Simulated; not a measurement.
Reactions of CH9NO2Si2, SMILES `CO[SiH](N)O[SiH3]`.

Program: an electronic-structure code. Geometries: PBE0-D4/def2-TZVP. ΔE: electronic, gas phase. CCSD(T)/CBS is the MP2 limit (def2-TZVPP, def2-QZVPP) plus CCSD(T) − MP2 in def2-TZVPP, frozen cores. This one scheme is used for every species. Functionals use def2-TZVPP. One conformer a species, not always the lowest.

```tsv
reaction	CCSD(T)/CBS(def2) (eV)
`CO[SiH](N)O[SiH3]` + `O[SiH](Cl)Cl` → `[SiH3]O[SiH](Cl)Cl` + `CO[SiH](N)O`	?
`CO[SiH](N)O[SiH3]` + CH₃OH → `CO[SiH3]` + `CO[SiH](N)O`	?
`CO[SiH](N)O[SiH3]` + `C[SiH](F)[SiH3]` → `N[SiH]([SiH3])O[SiH3]` + `CO[SiH](C)F`	0.01
`CO[SiH](N)O[SiH3]` + `C[SiH](F)[SiH3]` → `CO[SiH](C)N` + `F[SiH]([SiH3])O[SiH3]`	0.13
`CO[SiH](N)O[SiH3]` + `B1C[SiH2]1` → `N[SiH2]O[SiH3]` + `COB1C[SiH2]1`	-0.09
`CO[SiH](N)O[SiH3]` + `[OH][AlH][OH]` → `CO[SiH2]O[SiH3]` + `[NH2][Al]([OH])[OH]`	-0.13
`CO[SiH](N)O[SiH3]` + `[NH2][AlH2]` → `[AlH2][NH][SiH3]` + `CO[SiH](N)O`	0.56
```

Problem. Fill in the missing values. (An estimate is asked.)

Solution. Computed: `CO[SiH](N)O[SiH3]` + `O[SiH](Cl)Cl` → `[SiH3]O[SiH](Cl)Cl` + `CO[SiH](N)O`: +0.02 eV; `CO[SiH](N)O[SiH3]` + CH₃OH → `CO[SiH3]` + `CO[SiH](N)O`: +0.20 eV.

Largest T1 diagnostic: 0.014, for `COB1C[SiH2]1`.

Wall-clock times of runs on species here: PBE0-D4/def2-TZVP vibrational analysis (14 runs), 11 s to 3.5 min each. They ran on 2 to 4 threads of various AMD EPYC, Arm Neoverse and Intel Xeon processors (where recorded). Some shared hosts; development build.
